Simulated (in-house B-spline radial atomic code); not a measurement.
A calculation on an ion of nuclear charge 112.1 with 112 electrons: its settings, and results tabulated from the run. Method: Dirac-Hartree-Fock, average of configuration, Fermi nucleus of rms radius 6.07159 fm. Calculated with a B-spline radial code for spherical atoms.

Command:
```bash
python run_scf.py task.json out
```
Settings (nuclear radius in fm, mass in u):
```
Z                112.1
configuration    [Rn] 5f14 6d10 7s2
hamiltonian      dirac
method           hf
spin_polarised   False
nucleus          fermi
rms_radius       6.07159
atomic_mass      285.17723
speed_of_light   137.035999084
```

Output (hartree, bohr):
```
 radial grid: 76 intervals, B-splines of order 8, outer radius 50 bohr

 iter        energy (Eh)    residual
    1      -47436.849424    3.95e+00
    2      -47443.983856    3.85e-01
    3      -47445.245464    1.20e-01
    4      -47445.277110    5.10e-02
    5      -47445.281709    9.10e-03
    6      -47445.282053    1.02e-03
    7      -47445.282063    8.39e-05
    8      -47445.282064    1.44e-05
    9      -47445.282064    6.52e-06
   10      -47445.282064    7.64e-07

 total energy                    -47445.28206
 kinetic                           67693.4685
 electron-nucleus                -131398.1882
 electron-electron                 16259.4376

 orbital      occ     eigenvalue          <r>       <r^2>       <1/r>       <r^4>       r_max    small
 1s1/2      2.000     -7088.1562   0.00980589 0.000140509     186.233 6.21403e-08    0.005268  2.06e-01
 2s1/2      2.000     -1449.0714    0.0401955  0.00199349     49.8801 7.44163e-06     0.03456  5.09e-02
 2p1/2      2.000     -1409.9108    0.0312068  0.00128441     50.5406 3.88387e-06     0.02256  5.16e-02
 2p3/2      4.000     -1009.2399    0.0445827  0.00243055     28.7694 1.17207e-05     0.03455  3.89e-02
 3s1/2      2.000      -392.0645     0.106565   0.0131877     17.4508 0.000268456     0.09958  1.79e-02
 3p1/2      2.000      -373.2118    0.0985611   0.0115198     17.5073 0.000216769     0.09059  1.80e-02
 3p3/2      4.000      -275.7091     0.122318   0.0174672     11.7398 0.000480035      0.1137  1.42e-02
 3d3/2      4.000      -246.5611      0.10438   0.0128115     11.6164 0.000290086     0.08606  1.41e-02
 3d5/2      6.000      -230.0057      0.11084   0.0143186     10.7583 0.000354212     0.09175  1.33e-02
 4s1/2      2.000      -113.8891     0.228879   0.0593742     7.39627  0.00504251      0.2208  6.94e-03
 4p1/2      2.000      -104.6648     0.224455   0.0576129     7.32516  0.00485934      0.2152  6.87e-03
 4p3/2      4.000       -76.6483     0.266992   0.0811147     5.40613  0.00952218      0.2569  5.50e-03
 4d3/2      4.000       -62.3330      0.25856   0.0770651     5.22986  0.00903102      0.2432  5.25e-03
 4d5/2      6.000       -57.7877     0.269998   0.0838031     4.92265   0.0106226      0.2541  4.95e-03
 5s1/2      2.000       -30.2283     0.455846    0.232537     3.37761   0.0750535      0.4412  2.57e-03
 5p1/2      2.000       -26.0497      0.46367    0.241668     3.27497   0.0822948      0.4455  2.46e-03
 5p3/2      4.000       -18.1093     0.546235    0.334836     2.55054    0.157874      0.5233  1.92e-03
 4f5/2      6.000       -39.0256     0.249409    0.071727     4.69911  0.00865426      0.2079  4.58e-03
 4f7/2      8.000       -37.7052      0.25472     0.07466     4.58534  0.00932537      0.2125  4.45e-03
 5d3/2      4.000       -11.9508     0.578477    0.379133     2.34513    0.210788      0.5411  1.68e-03
 5d5/2      6.000       -10.7987      0.60355    0.412349     2.22012    0.249262      0.5636  1.56e-03
 6s1/2      2.000        -5.7540      0.93924    0.985327         1.5     1.37765      0.8795  7.62e-04
 6p1/2      2.000        -4.1907      1.00418     1.13211     1.38828     1.87104      0.9239  6.69e-04
 6p3/2      4.000        -2.4685      1.24017     1.73061      1.0602     4.48293       1.115  4.40e-04
 5f5/2      6.000        -3.4069     0.700758    0.570431     1.84911    0.544459      0.6068  1.13e-03
 5f7/2      8.000        -3.1626     0.717052    0.597491     1.80175    0.600445      0.6192  1.09e-03
 6d3/2      4.000        -0.6053       1.6317     3.09696    0.801211     16.8942       1.333  2.57e-04
 6d5/2      6.000        -0.4830      1.77942     3.70845    0.730213     25.0486       1.422  2.13e-04
 7s1/2      2.000        -0.4864      2.47273     6.97253    0.527158     77.8747       2.088  1.13e-04
```


For the Dirac Hamiltonian the kinetic term is c α·p + (β - 1)c².

Run time: the run behind this needed 1.1 s of wall time on one thread (processor not recorded).
